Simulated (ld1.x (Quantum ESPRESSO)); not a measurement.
## Pseudopotential generation for holmium (Ho): RRKJ, BLYP, scalar-relativistic.

```
Element                 : holmium (Ho)
Generator               : ld1.x (Quantum ESPRESSO) 7.5
Type                    : norm-conserving RRKJ (Kleinman–Bylander form)
Functional              : BLYP
Relativity              : scalar-relativistic
Frozen core             : [Xe] 4f10
Valence charge          : 3
Reference configuration : 5d1 6s2 6p0
Partial waves           : 6p (bound, empty): rc 4.15 bohr; 5d (bound): rc 3.45 bohr; 6s (bound): rc 2.55 bohr
Local potential         : the s channel
Core correction         : Bessel-smoothed model core inside 1.60 bohr
```

All-electron outer shells of the reference configuration (BLYP, scalar-relativistic, ld1.x):

```json
{"shell": "5p", "level (eV)": "-28.90", "outermost node (bohr)": "0.66", "outermost maximum (bohr)": "1.28"}
{"shell": "4f", "level (eV)": "-9.10", "outermost node (bohr)": "–", "outermost maximum (bohr)": "0.52"}
{"shell": "6s", "level (eV)": "-4.20", "outermost node (bohr)": "1.52", "outermost maximum (bohr)": "3.22"}
{"shell": "5d", "level (eV)": "-2.06", "outermost node (bohr)": "0.74", "outermost maximum (bohr)": "1.91"}
{"shell": "6p", "level (eV)": "-1.20", "outermost node (bohr)": "1.84", "outermost maximum (bohr)": "4.52"}
```

(1) Does the generator finish with these settings?

Answers

(1) No. ld1.x (Quantum ESPRESSO) 7.5 stopped with "compute_phi: phi has nodes before r_c": the RRKJ expansion in Bessel functions gave a pseudo-wave with a node inside its radius. Before that it printed "This function has    1 nodes for 0 < r <    4.138".

The calculation behind this lasted 0.11 s of wall time on one thread (processor not recorded).
